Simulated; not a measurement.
Pm III, 59 electrons, occupied as [Kr] 4d10 4f5 5p6 6s2 (not the ground configuration).

Method: Dirac Kohn-Sham, LDA (Slater exchange, Perdew-Wang correlation), spin-unpolarised, spherical densities, point nucleus; open shells fill j = l - 1/2 first; computed with a radial shooting solver on a logarithmic mesh with Libxc functionals.

Energy parts (hartree):
part                       energy
total                 -10016.2019
kinetic                10828.9035
electron-nucleus      -24462.5502
Hartree                 3839.0767
exchange-correlation    -221.6319

Orbitals (lengths in bohr, moments of r in powers of bohr; r(90%) holds 90 % of the orbital's charge):
| orbital | occ. | eigenvalue (hartree) | r(90%) | small-component weight |
|---|---|---|---|---|
| 1s1/2 | 2 | -1652.376 | 0.0419 | 5.12e-02 |
| 2s1/2 | 2 | -269.3589 | 0.153 | 1.12e-02 |
| 2p1/2 | 2 | -255.2278 | 0.136 | 1.13e-02 |
| 2p3/2 | 4 | -234.6623 | 0.144 | 1.05e-02 |
| 3s1/2 | 2 | -59.43090 | 0.383 | 3.50e-03 |
| 3p1/2 | 2 | -53.36103 | 0.376 | 3.44e-03 |
| 3p3/2 | 4 | -49.22709 | 0.393 | 3.23e-03 |
| 3d3/2 | 4 | -38.64284 | 0.366 | 3.12e-03 |
| 3d5/2 | 6 | -37.74581 | 0.371 | 3.06e-03 |
| 4s1/2 | 2 | -12.54332 | 0.854 | 1.10e-03 |
| 4p1/2 | 2 | -10.23536 | 0.887 | 1.03e-03 |
| 4p3/2 | 4 | -9.32918 | 0.928 | 9.54e-04 |
| 4d3/2 | 4 | -5.52679 | 1.03 | 7.98e-04 |
| 4d5/2 | 6 | -5.36580 | 1.04 | 7.78e-04 |
| 4f5/2 | 5 | -1.00015 | 1.62 | 4.34e-04 |
| 4f7/2 | 0 | -0.98141 | 1.64 | 4.27e-04 |
| 5s1/2 | 0 | -2.40974 | 2.01 | 2.49e-04 |
| 5p1/2 | 2 | -1.75818 | 2.25 | 2.04e-04 |
| 5p3/2 | 4 | -1.61924 | 2.36 | 1.87e-04 |
| 5d3/2 | 0 | -0.74757 | 3.32 | 1.02e-04 |
| 5d5/2 | 0 | -0.73291 | 3.37 | 9.92e-05 |
| 6s1/2 | 2 | -0.64373 | 4.66 | 5.37e-05 |

The highest occupied level is 6s1/2 at -17.517 eV. The configuration is held as typed, so some empty levels lie below it. The density falls to 0.001 e/bohr^3 at r = 4.66 bohr. Summed over all electrons, <r^2> = 57.55 bohr^2, which gives a Langevin (diamagnetic) susceptibility term of -45.6 x 10^-6 cm^3/mol.

The run behind this took 0.16 s on one thread (processor not recorded).
